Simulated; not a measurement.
The numbers below are computed, except where a source is named.
The nuclear charge of neutral roentgenium is varied continuously with 111 electrons held in [Rn] 5f14 6d10 7s1 (a fixed model configuration). Level of theory: scalar-relativistic Kohn-Sham, r2SCAN, spin-polarised, spherical densities, finite nucleus; open shells are filled with parallel spins first (spin-orbit coupling, left out, can overturn this in heavy ions); meta-GGA in the generalised Kohn-Sham scheme; Fermi nuclear charge, rms radius 6.05 fm (estimated from 0.836 A^(1/3) + 0.57 fm) (a radial shooting solver on a logarithmic mesh with Libxc functionals). By the Hellmann-Feynman theorem dE/dZ = E(electron-nucleus)/Z, the electronic potential at the nucleus (averaged over a nucleus of fixed radius). The scalar-relativistic energy here is not variational (the density holds large components alone), so the two differ by a part that grows with Z.

| Z | E (hartree) | E(electron-nucleus)/Z (hartree) | HOMO | e(HOMO) (eV) | <r> HOMO (bohr) |
|---|---|---|---|---|---|
| 110.8 | -45563.9962 | -1091.55 | 6d | -4.331 | 1.874 |
| 110.9 | -45675.4301 | -1093.57 | 6d | -5.278 | 1.854 |
| 111 | -45787.0757 | -1095.60 | 6d | -6.250 | 1.835 |
| 111.1 | -45898.9334 | -1097.64 | 6d | -7.247 | 1.818 |
| 111.2 | -46011.0036 | -1099.68 | 6d | -8.268 | 1.801 |
| 111.3 | -46123.2868 | -1101.72 | 6d | -9.311 | 1.784 |
| 111.4 | -46235.7834 | -1103.77 | 6d | -10.377 | 1.768 |
| 111.5 | -46348.4938 | -1105.82 | 6d | -11.463 | 1.753 |
| 111.6 | -46461.4185 | -1107.88 | 6d | -12.570 | 1.739 |
| 111.7 | -46574.5580 | -1109.94 | 6d | -13.697 | 1.725 |
| 111.8 | -46687.9127 | -1112.00 | 6d | -14.844 | 1.711 |
| 111.9 | -46801.4830 | -1114.07 | 6d | -16.010 | 1.698 |
| 112 | -46915.2695 | -1116.14 | 6d | -17.194 | 1.685 |

The central difference of E at Z = 111 is -1117.517 hartree, to compare with the third column; the second derivative is -21.2 hartree.

Cost: 13 timed runs behind this took 0.3 to 0.35 s of wall time each (median 0.31 s), on one thread (processor not recorded).
